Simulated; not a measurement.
Consider the formal exchange of groups at a B–C bond: `B/C(Br)=C\F` + `CC(C)C` → `BCC(C)C` + `F/C=C/Br`.

Computed with an electronic-structure code on PBE0-D4/def2-TZVP structures; ΔE is electronic, products minus reactants. CCSD(T)/CBS adds triple-zeta CCSD(T) − MP2 to the extrapolated MP2 energy (def2 sets, frozen cores). Double bonds are as drawn, so ΔE can hold a change between cis and trans. Functionals use def2-TZVPP. B3LYP here is the variant with VWN-RPA as its local correlation; programs differ in this. For Br outer-core shells are correlated without core-valence functions, which leaves a few kJ/mol of doubt a bond. Scalar relativity is left out up to krypton. Each species was taken in one conformer, which may not be the lowest.

| level | ΔE (kcal/mol) | difference from CCSD(T)/CBS |
| --- | --- | --- |
| r2SCAN-D4 | 10.1 | 1.2 |
| B97M-V | 9.8 | 0.9 |
| BLYP | 10.3 | 1.4 |
| PBE0 | 9.2 | 0.3 |
| B3LYP | 9.8 | 0.9 |
| r2SCAN0 | 9.5 | 0.6 |
| BHLYP | 9.4 | 0.5 |
| LC-ωPBE | 7.7 | -1.2 |
| HF/def2-SVP | 9.8 | 0.9 |
| MP2/def2-SVP | 10.8 | 1.9 |
| CCSD(T)/def2-SVP | 10.1 | 1.2 |
| HF/def2-TZVPP | 9.2 | 0.3 |
| CCSD/def2-TZVPP | 8.6 | -0.3 |
| MP2/def2-QZVPP | 9.6 | 0.7 |
| SCS-MP2/def2-QZVPP | 9.3 | 0.4 |
| MP2/CBS(def2) | 9.6 | 0.7 |
| CCSD(T)/CBS | 8.9 | 0 |

Largest T1 diagnostic among the species: 0.011.

From BLYP to BHLYP (50 % exact exchange), in def2-TZVPP and without D4, ΔE moves by −1.0 kcal/mol. Leaving LDA and LC-ωPBE aside and taking each functional with its dispersion term where it has one, the values, not all of them listed here, spread over 1.9 kcal/mol, from ωB97X-V to BLYP-D4.

CCSD(T)/CBS has its own doubt, a few kJ/mol and more with outer-core shells, so smaller differences from it don't rank the levels.

Wall times of runs on species here (6 to 16 atoms): BLYP-D4/def2-TZVPP single point (4 runs), 1.3 to 2.9 s each; PBE0-D4/def2-TZVPP single point (4 runs), 1.4 to 3.7 s each; CCSD(T)/def2-SVP single point (4 runs), 2 to 11 s each; B97M-V/def2-TZVPP single point (4 runs), 3.7 to 12 s each; PBE0-D4/def2-TZVP relaxation (4 runs), 7 to 39 s each; CCSD(T)/def2-TZVPP single point (4 runs), 37 s to 16 min each. They ran on 2 to 4 threads of various Arm Neoverse and Intel Xeon processors. The hosts were shared, so the times are rough. The program was a development build.
